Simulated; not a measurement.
All-electron atom: Am92+ in [He] 2s1. Calculated with a radial shooting solver on a logarithmic mesh with Libxc functionals: scalar-relativistic Kohn-Sham, PBE, spin-polarised, spherical densities, finite nucleus; open shells are filled with parallel spins first (spin-orbit coupling, left out, can overturn this in heavy ions); Fermi nuclear charge, rms radius 5.9048 fm.

Unscreened Slater integrals over Kohn-Sham orbitals (cm^-1). They are taken over the spin-up orbitals.

integral,value
"F0(2s,2s)",3783700
"F0(2s,1s)",5425200
"G0(2s,1s)",608290
"F0(1s,1s)",1.6302e+07

Time and hardware: the run behind this needed 0.06 s of wall time on one thread (processor not recorded).
